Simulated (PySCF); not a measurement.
Cartesian coordinates in Å; atom numbers follow the order of the lines, from 1:
```xyz
24

Al    1.056   -0.005    0.739
C     0.925   -0.032    2.701
H    -0.119    0.037    3.051
H     1.483    0.800    3.164
H     1.349   -0.961    3.122
C     2.815    0.003   -0.143
H     2.733   -0.065   -1.241
H     3.447   -0.839    0.191
H     3.381    0.924    0.085
N    -0.288    1.100   -0.159
C    -0.708    2.437   -0.450
C    -0.909    0.007   -0.589
C    -2.128    0.016   -1.455
N    -0.292   -1.094   -0.176
C    -0.709   -2.425   -0.496
H    -0.756    2.648   -1.534
H     0.010    3.146   -0.016
H    -1.699    2.681   -0.021
H    -1.827    0.044   -2.515
H    -2.747    0.901   -1.261
H    -2.733   -0.886   -1.302
H    -0.003   -3.143   -0.055
H    -0.730   -2.621   -1.585
H    -1.710   -2.672   -0.095
```

Calculated, not measured (PySCF 2.14): GIAO B3LYP/pcSseg-1 (pcSseg-2 on Al) shieldings, PBE0-D3(BJ)/def2-SVP geometry. One conformer, relativity neglected, no solvent, equivalent nuclei averaged.

Scale: $^{13}$C (σref 179.24) and $^{1}$H (σref 31.38) vs TMS; [Al(H2O)6]3+ for $^{27}$Al (σref 571.15); NH3 for $^{15}$N (σref 263.54) (reference shieldings calculated alike).

```csv
atoms,nucleus,count,δ (ppm)
C2/C6,$^{13}$C,2,-13.3
H3/H4/H5/H7/H8/H9,$^{1}$H,6,-0.77
C12,$^{13}$C,1,?
H16/H17/H18/H22/H23/H24,$^{1}$H,6,2.78
Al1,$^{27}$Al,1,184.1
C11/C15,$^{13}$C,2,31.7
N10/N14,$^{15}$N,2,?
C13,$^{13}$C,1,10.2
H19/H20/H21,$^{1}$H,3,?
```

**Question.** Fill in the missing shifts.

**Answer.** 
- C12: 179.9 ppm, carbon bonded to C, 2 N
- H19/H20/H21: 1.83 ppm, hydrogen on a carbon bonded to C
- N10/N14: 157.6 ppm, nitrogen bonded to 2 C, Al

Shifts are as computed, not scaled to solution data. Of 1328 compounds with measured shifts, 309 miss one by over three times the rms of a fit or turn the order of signals round; such compounds aren't used in these exercises. Signals without a measured value on file couldn't be tested in this way. Experimental scales use liquid or dissolved standards, which lie at an offset from isolated NH3 (liquid NH3: subtract about 20 ppm). Unscaled 15N shifts of sp2 nitrogen often come out too high even then, by a few to some tens of ppm.

The B3LYP/pcSseg-1 Al:pcSseg-2 NMR shielding run behind this (24 atoms in its input) took 29 s on 2 threads of Intel Xeon Platinum 8488C, with a peak memory of 2.1 GiB. The host was shared with other jobs, which can slow a run.
